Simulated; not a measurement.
A further run on Si(amdMe)2 (C₈H₁₈N₄Si).

```yaml
crystal:
  periodic: [false, false, false]
  atoms:
    - {symbol: Si, position_ang: [-0.731510, -0.956154, -0.000564]}
    - {symbol: N, position_ang: [-0.278802, -0.421994, 1.992373]}
    - {symbol: C, position_ang: [-0.864266, -0.434200, 3.305897]}
    - {symbol: C, position_ang: [0.991145, -0.711505, 1.731667]}
    - {symbol: C, position_ang: [2.091617, -0.933869, 2.729487]}
    - {symbol: N, position_ang: [1.123483, -0.899123, 0.403936]}
    - {symbol: C, position_ang: [2.343208, -1.173730, -0.302481]}
    - {symbol: H, position_ang: [-0.662965, -1.365769, 3.886655]}
    - {symbol: H, position_ang: [-1.965966, -0.346976, 3.213401]}
    - {symbol: H, position_ang: [-0.522699, 0.423673, 3.932153]}
    - {symbol: H, position_ang: [2.246458, -2.021247, 2.903660]}
    - {symbol: H, position_ang: [1.859321, -0.461945, 3.702282]}
    - {symbol: H, position_ang: [3.051835, -0.524083, 2.358387]}
    - {symbol: H, position_ang: [2.107466, -1.306557, -1.375318]}
    - {symbol: H, position_ang: [2.859157, -2.097787, 0.049538]}
    - {symbol: H, position_ang: [3.075242, -0.335824, -0.230775]}
    - {symbol: N, position_ang: [-0.332940, -0.377473, -1.992637]}
    - {symbol: C, position_ang: [-0.186839, -0.943086, -3.306704]}
    - {symbol: C, position_ang: [-0.945140, 0.771996, -1.731380]}
    - {symbol: C, position_ang: [-1.447581, 1.776106, -2.729127]}
    - {symbol: N, position_ang: [-1.161788, 0.849442, -0.403664]}
    - {symbol: C, position_ang: [-1.749894, 1.952533, 0.303133]}
    - {symbol: H, position_ang: [-1.132182, -0.971977, -3.899202]}
    - {symbol: H, position_ang: [0.164570, -1.990883, -3.214009]}
    - {symbol: H, position_ang: [0.569918, -0.400800, -3.921712]}
    - {symbol: H, position_ang: [-2.534833, 1.632372, -2.913485]}
    - {symbol: H, position_ang: [-0.922178, 1.683780, -3.697910]}
    - {symbol: H, position_ang: [-1.315306, 2.809645, -2.352591]}
    - {symbol: H, position_ang: [-1.809797, 1.691784, 1.376738]}
    - {symbol: H, position_ang: [-2.779959, 2.201719, -0.044628]}
    - {symbol: H, position_ang: [-1.138796, 2.881931, 0.226889]}
basis:
  gaussian: {orbitals: def2-mTZVPP}
hamiltonian: {xc: {name: HSE06}}
correlation: {method: rpa}
scf: {omitted_lower_state_checks: [starts]}
```

```sh
$ dft run in.yaml --threads 2 --pin off --events-out ev --progress --plain --max-ram 32768MiB --backend cuda --devices 0, --max-vram 18GiB
```

Output, abridged:

```
Functional definition: HSE06
3380 factors; integrals over basis functions are off by at most 1.2e-3 eV
224 factors; integrals over basis functions are off by at most 2.1e-7 eV
mean field evaluation 1: about -22385.9701 eV, gradient 1.0e2 eV
mean field evaluation 2: about -22386.6684 eV, gradient 1.0e2 eV
mean field evaluation 4: about -22409.5588 eV, gradient 2.3e1 eV
mean field evaluation 8: about -22410.6971 eV, gradient 8.9e-1 eV
mean field evaluation 16: about -22410.7150 eV, gradient 1.6e-3 eV
mean field -22410.71499371 eV, -823.5785854905 hartree, gradient 1.8e-6 eV, S^2 0.000000; 0 other end points of the search recorded, 0 dependent functions left out
17 core orbitals not correlated: weight in the atoms' cores, before any rotation towards them, 1.000 or more for the frozen orbitals, at most 0.000 for the correlated occupied ones
reference -22319.41157916 eV, -820.2232468935 hartree; 37, 37 occupied and 311, 311 virtual orbitals, 3380 factors
Total energy: -22401.70867757 eV, -823.2476094773 hartree
Checks for a lower state left out: starts
```

Run time 16 s (2 threads of AMD EPYC 7R13 on a shared host and a share (18 GiB) of an NVIDIA H100 80GB HBM3), peak host memory 2 GiB.

HSE06 is defined as in plane-wave codes, on full-range PBE exchange. Correlated methods freeze 17 core orbitals.
